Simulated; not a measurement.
Gd XLIII, configuration [Ar] 3d3.5 4d0.5 (fractional occupations, a model configuration). Calculated with a radial shooting solver on a logarithmic mesh with Libxc functionals: Dirac Kohn-Sham, BLYP, spin-unpolarised, spherical densities, finite nucleus; open shells fill j = l - 1/2 first; Fermi nuclear charge, rms radius 5.1569 fm.

Spin-orbit splittings of the eigenvalues, e(l+1/2) - e(l-1/2), with zeta = 2 splitting/(2l+1) and mean radii in bohr:

2p: occ. 6; splitting (eV) 704.2; zeta (eV) 469.5; <r> j=l-1/2 0.07695; <r> j=l+1/2 0.08364
3p: occ. 6; splitting (eV) 166.6; zeta (eV) 111.0; <r> j=l-1/2 0.2189; <r> j=l+1/2 0.2298
3d: occ. 3.5; splitting (eV) 38.53; zeta (eV) 15.41; <r> j=l-1/2 0.1998; <r> j=l+1/2 0.2031
4p: occ. 0; splitting (eV) 59.67; zeta (eV) 39.78; <r> j=l-1/2 0.4397; <r> j=l+1/2 0.4548
4d: occ. 0.5; splitting (eV) 13.99; zeta (eV) 5.594; <r> j=l-1/2 0.4340; <r> j=l+1/2 0.4383

The calculation behind this took 0.12 s of wall time on one thread (processor not recorded).
